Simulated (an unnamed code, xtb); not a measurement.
## Relative energy of two structures of C2H2LiO

Structure I: a doublet given by its coordinates. Structure II: a doublet given by its coordinates. Both are isolated molecules in the gas phase, relaxed with B3LYP-D3(BJ)/def2-SVP.

I (Å):

```xyz
6

C     0.1674   -0.2351    0.3345
C    -0.9607   -0.7246    0.8591
Li    1.4073    0.1640   -2.2396
O     0.6575   -0.0877   -0.8314
H    -1.7514   -1.1382    0.2120
H    -1.1283   -0.7279    1.9379
```

Close contacts (Å): C1–C2 1.34, C1–O4 1.27, Li3–O4 1.62, C2–H5 1.10, C2–H6 1.09.

II (Å):

```xyz
6

C     0.5488    0.0361    0.6228
C    -0.4406    0.9686    0.4012
Li    1.3312    1.2421   -0.7668
O     1.3621   -0.4702   -0.1832
H    -0.9564    0.9703   -0.5799
H    -0.9865    1.4226    1.2294
```

Close contacts (Å): C1–C2 1.38, C1–Li3 2.00, C1–O4 1.25, C2–Li3 2.14, Li3–O4 1.81, C2–H5 1.11, C2–H6 1.09.

Energies in hartree; the thermal terms are from B3LYP-D3(BJ)/def2-SVP harmonic frequencies (ideal gas, rigid rotor, one conformer each, 298.15 K, 1 atm) and include the zero-point energy:

|  | I | II |
| --- | --- | --- |
| E, CCSD(T)/def2-TZVP | −159.844046 | −159.855776 |
| zero-point energy | 0.033161 | 0.033624 |
| H(298 K) − E | 0.038904 | 0.038769 |
| G(298 K) − E | 0.006307 | 0.007542 |

Work out ΔE, ΔE₀, ΔH and ΔG for I → II in kJ/mol (1 Eh = 2625.50 kJ/mol) and the equilibrium ratio [II]/[I].

1. ΔE = −159.855776 − (−159.844046) = −0.011730 Eh = −30.80 kJ/mol.
2. ΔE₀ = ΔE + ΔZPE = −0.011730 + (+0.000463) Eh = −29.58 kJ/mol.
3. ΔH = ΔE + (−0.000135) Eh = −31.15 kJ/mol.
4. ΔG = ΔE + (+0.001235) Eh = −27.55 kJ/mol, so ΔS = (ΔH − ΔG)/T = −12.1 J/(mol K).
5. kT = 0.9442 mEh, so K = [II]/[I] = exp(−ΔG/kT) = exp(+11.12) ≈ 6.7 × 10^4.

Structure II is favoured at this temperature. An error of 4 kJ/mol in ΔG would change K by a factor of 5. Mirror images and further conformers aren't counted.

Other levels gave ΔE = −20.3 (B3LYP-D3(BJ)/def2-SVP); −11.1 (HF/def2-TZVP); −39.1 (MP2/def2-TZVP) kJ/mol. Open shells are spin-unrestricted. The correlated steps freeze 3 core orbitals; the last core shell of Li is correlated, in a basis made for valence electrons. Programs: unnamed code.

The unnamed code was a development build.
